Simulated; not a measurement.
# What each rung costs, and what it gives

Saddle point of CH₁₀N₂Si, singlet (SiN₂H₆ ([NH2][SiH2][NH2]) + CH₄ → CH₇NSi ([CH3][SiH2][NH2]) + NH₃; bonds formed: Si1–C7, N2–H6; bonds broken: Si1–N2, H6–C7), PBE0-D4/def2-TZVP structure:

Si1  (-0.465, 0.154, 0.552)
N2  (0.522, -1.345, -0.098)
H3  (-1.747, -0.614, 0.563)
H4  (-0.932, 1.583, 0.560)
N5  (0.519, 0.335, 1.952)
H6  (0.213, -0.519, -1.050)
C7  (-0.245, 0.660, -1.636)
H8  (1.511, -1.414, 0.108)
H9  (0.076, -2.250, -0.028)
H10  (0.430, 1.153, 2.530)
H11  (1.024, -0.410, 2.403)
H12  (0.023, 0.163, -2.581)
H13  (-1.296, 0.945, -1.718)
H14  (0.368, 1.560, -1.558)
(Å)

Barriers are electronic and count from the start structure reached by relaxing down the imaginary mode.

Computed with an electronic-structure code (basis: as named in each row); correlated methods freeze the cores. B3LYP uses VWN-RPA correlation. Extrapolation: Hartree–Fock as exp(−7.88 √X), correlation as X^−2.97.

Times are rough, for one single point on 8 threads of a shared host (Arm Neoverse V1).

The estimate by CCSD(T) at an estimated basis limit (MP2 extrapolated from triple and quadruple zeta, plus CCSD(T) − MP2 in triple zeta) is 66.29 kcal/mol.

```tsv
method	basis	time (s)	barrier (kcal/mol)	method less estimate
HF	STO-3G	under 1	103.06	36.77
PBE-D4	STO-3G	under 1	55.34	-10.95
SPW92	def2-SVP	under 1	44.60	-21.69
B3LYP-D4	6-31G	under 1	63.12	-3.17
PBE0-D4	def2-SVP	under 1	58.94	-7.35
PBE-D4	def2-SVP	under 1	53.77	-12.52
SPW92	def2-TZVPP	under 1	47.10	-19.20
PBE-D4	def2-TZVPP	1	56.05	-10.25
BLYP-D4	def2-TZVPP	1	62.83	-3.46
BHLYP-D4	def2-TZVPP	2	71.68	5.39
B3LYP-D4	def2-TZVPP	2	66.06	-0.23
PBE0-D4	def2-TZVPP	2	60.59	-5.70
CAM-B3LYP-D4	def2-TZVPP	2	67.45	1.16
wB97M-V	def2-SVP	2	62.05	-4.24
r2SCAN-D4	def2-TZVPP	3	60.66	-5.63
r2SCAN0-D4	def2-TZVPP	3	63.49	-2.80
CCSD(T)	def2-SVP	3	68.96	2.67
B2PLYP	def2-TZVPP	3	67.84	1.55
PBE-QIDH	def2-TZVPP	3	64.28	-2.01
RPA on PBE	def2-TZVPP	4	66.17	-0.13
wB97X-V	def2-TZVPP	4	66.03	-0.26
B97M-V	def2-TZVPP	6	65.32	-0.98
wB97M-V	def2-TZVPP	6	64.52	-1.78
MP2	def2-QZVPP	20	64.69	-1.61
CCSD(T)	def2-TZVPP	110	66.33	0.04
```

All methods are single points on the PBE0-D4 structures.

T1 diagnostic: at most 0.011.

Labels in which every atom is bracketed show which atoms are joined, not bond orders.
